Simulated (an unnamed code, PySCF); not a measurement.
Pulling on the O4–H5 bond in H3OSb (SMILES [OH][SbH2]) (multiplicity 1 held, fragments rigid). Energies count from the point at 0.963 Å.
Geometry at that point (charge 0, multiplicity 1):
| atom | x (Å) | y (Å) | z (Å) |
|---|---|---|---|
| Sb | -0.1399 | -0.1885 | 0.1728 |
| H | -1.5793 | -0.0012 | -0.7491 |
| H | 0.3463 | -1.5010 | -0.8260 |
| O | 0.8768 | 1.1704 | -0.8710 |
| H | 1.3545 | 1.7530 | -0.2717 |

| level | energy at R = 3.081 Å (eV) | cost |
|---|---|---|
| R-HF/3-21G | 9.202 | - |
| U-HF/LANL2DZ | 3.255 | - |
| R-HF/def2-TZVPP | 9.182 | - |
| U-HF/def2-TZVPP | 3.596 | - |
| R-PBE/def2-TZVPP | 6.009 | ×1 |
| R-BP86/LANL2DZ | 5.748 | - |
| R-r2SCAN/def2-TZVPP | 6.509 | ×2 |
| U-r2SCAN/def2-TZVPP | 4.801 | - |
| R-B3LYP/LANL2DZ | 6.501 | - |
| U-B3LYP/def2-TZVPP | 4.863 | - |
| U-wB97X-V/def2-TZVPP | 4.977 | - |
| R-MP2/def2-TZVPP | 6.012 | - |
| U-MP2/def2-TZVPP | 5.320 | - |
| R-SCS-MP2/def2-TZVPP | 5.634 | - |
| U-SCS-MP2/def2-TZVPP | 5.259 | - |
| R-CCSD/def2-TZVPP | 5.834 | - |
| U-CCSD/def2-TZVPP | 4.969 | - |
| CASSCF(4,3)/def2-TZVPP | 4.310 | - |
| FIC-NEVPT4(SD) on CASSCF(4,3)/def2-TZVPP | 5.069 | - |
| FIC-MRCISD+Q on CASSCF(4,3)/def2-TZVPP | 4.998 | - |

The rows run from 3.255 (U-HF/LANL2DZ) to 9.202 eV (R-HF/3-21G). The 3 U-functionals in def2-TZVPP without D3 or D4 span 0.176, from U-r2SCAN to U-wB97X-V. R-CCSD ends too high (5.834 eV, against 4.969 for U-CCSD and 4.998 for FIC-MRCISD+Q): this is a failure of coupled cluster on a closed-shell reference at a nearly broken bond, not the bond's true energy.

R- and RO- levels are restricted; in cc, def2 and unpolarised 6-31G sets they are followed outwards from rest. Unrestricted levels (U-) break spin symmetry where that is lower. Active spaces are followed from a long bond inwards. Curves can end on different states.

Correlated levels freeze the cores. Filled d and f shells under p-block atoms count as core. Rows in 3-21G, LANL2DZ carry no dispersion term and start afresh at each structure; the Pople sets are all-electron and without relativity. LANL2DZ brings its own core potentials from Na on.

Doubts at one or more of the structures used: a restricted determinant that unrestricted orbitals would lower (R-HF/3-21G, R-HF/def2-TZVPP, R-PBE/def2-TZVPP, R-r2SCAN/def2-TZVPP, R-MP2/def2-TZVPP, R-SCS-MP2/def2-TZVPP, R-CCSD/def2-TZVPP); a spin-contaminated determinant (U-HF/LANL2DZ, U-HF/def2-TZVPP, U-r2SCAN/def2-TZVPP, U-B3LYP/def2-TZVPP, U-wB97X-V/def2-TZVPP, U-MP2/def2-TZVPP, U-SCS-MP2/def2-TZVPP, U-CCSD/def2-TZVPP); other coupled-cluster roots lie near (R-CCSD/def2-TZVPP); T1 above 0.05 (R-CCSD/def2-TZVPP); active orbitals that take no part (CASSCF(4,3)/def2-TZVPP, FIC-NEVPT4(SD) on CASSCF(4,3)/def2-TZVPP, FIC-MRCISD+Q on CASSCF(4,3)/def2-TZVPP).

Run with the unnamed code with Gaussian orbitals; PySCF for 3-21G rows, LANL2DZ rows. Each number belongs to the level named beside it. In def2 rows elements past Kr take small-core potentials, without spin–orbit coupling.

Costs are rough ratios of core time to R-PBE/def2-TZVPP (about 3 s over the structures, on one shared machine); a dash marks a level with no comparable run of its own.
